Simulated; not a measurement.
All-electron atom: the holmium ion Ho11+ in [Kr] 4d10 4f8 5s1 5f1 (not the ground configuration). Calculated with a radial shooting solver on a logarithmic mesh with Libxc functionals: scalar-relativistic Kohn-Sham, PBE, spin-polarised, spherical densities, point nucleus; open shells are filled with parallel spins first (spin-orbit coupling, left out, can overturn this in heavy ions).

Normalised radial functions P(r) = r R(r), r in bohr:

r,4d up
0.0007472,0.0000
0.0009887,0.0000
0.001319,0.0000
0.001745,0.0001
0.002309,0.0001
0.003079,0.0002
0.004074,0.0005
0.00539,0.0011
0.00719,0.0024
0.009513,0.0052
0.01259,0.0109
0.01679,0.0229
0.02221,0.0461
0.02939,0.0897
0.0392,0.1694
0.05186,0.2954
0.06862,0.4740
0.09153,0.6852
0.1211,0.8322
0.1602,0.7784
0.2137,0.3735
0.2828,-0.3372
0.3741,-1.0797
0.499,-1.4573
0.6603,-1.2776
0.8736,-0.7816
1.165,-0.3133
1.542,-0.0788
2.04,-0.0106
2.721,-0.0006
3.6,0.0000
4.763,0.0000

4d up: eigenvalue -366.96 eV, 1 radial node at r = 0.250 bohr, <r> = 0.583 bohr, 90 % of the charge inside 0.870 bohr.

Cost: the calculation behind this took 0.27 s on one thread (processor not recorded).
